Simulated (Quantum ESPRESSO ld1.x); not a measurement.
All-electron atom: Am LXXXVIII in [He] 2s2 2p4. All-electron calculation, scalar-relativistic Kohn-Sham, LDA (Slater exchange, VWN5 correlation), spin-polarised, spherical densities, point nucleus; open shells are filled with parallel spins first. Program: ld1.x of Quantum ESPRESSO 7.5.

Normalised radial functions P(r) = r R(r), r in bohr:

r	1s up	1s down	2s down
0.0005283	2.1948	2.1954	0.8809
0.000635	2.4807	2.4815	0.9933
0.0007633	2.7983	2.7991	1.1171
0.0009249	3.1647	3.1657	1.2585
0.001112	3.5501	3.5511	1.4053
0.001336	3.9682	3.9694	1.5618
0.001606	4.4165	4.4178	1.7258
0.001946	4.9114	4.9128	1.9008
0.002339	5.4030	5.4046	2.0664
0.002812	5.8996	5.9012	2.2218
0.00338	6.3839	6.3856	2.3558
0.004095	6.8521	6.8538	2.4573
0.004923	7.2356	7.2374	2.4985
0.005917	7.5213	7.5229	2.4622
0.007113	7.6718	7.6732	2.3230
0.008618	7.6441	7.6452	2.0391
0.01036	7.4070	7.4078	1.6089
0.01245	6.9441	6.9443	1.0071
0.01497	6.2568	6.2564	0.2323
0.01814	5.3332	5.3323	-0.7350
0.0218	4.3150	4.3137	-1.7555
0.0262	3.2574	3.2560	-2.7716
0.0315	2.2627	2.2614	-3.6556
0.03786	1.4223	1.4212	-4.2660
0.04587	0.7706	0.7700	-4.4813
0.05514	0.3694	0.3691	-4.2274
0.06628	0.1487	0.1486	-3.5715
0.07967	0.0485	0.0485	-2.6671
0.09653	0.0115	0.0115	-1.6899
0.116	0.0021	0.0021	-0.9203
0.1395	0.0003	0.0003	-0.4114
0.1676	0.0000	0.0000	-0.1454

1s up: eigenvalue -135927 eV, 0 radial nodes, <r> = 0.0130 bohr, 90 % of the charge inside 0.0241 bohr. 1s down: eigenvalue -135878 eV, 0 radial nodes, <r> = 0.0130 bohr, 90 % of the charge inside 0.0241 bohr. 2s down: eigenvalue -33171 eV, 1 radial node at r = 0.0157 bohr, <r> = 0.0535 bohr, 90 % of the charge inside 0.0835 bohr.

The run behind this needed 0.93 s on one thread (processor not recorded).
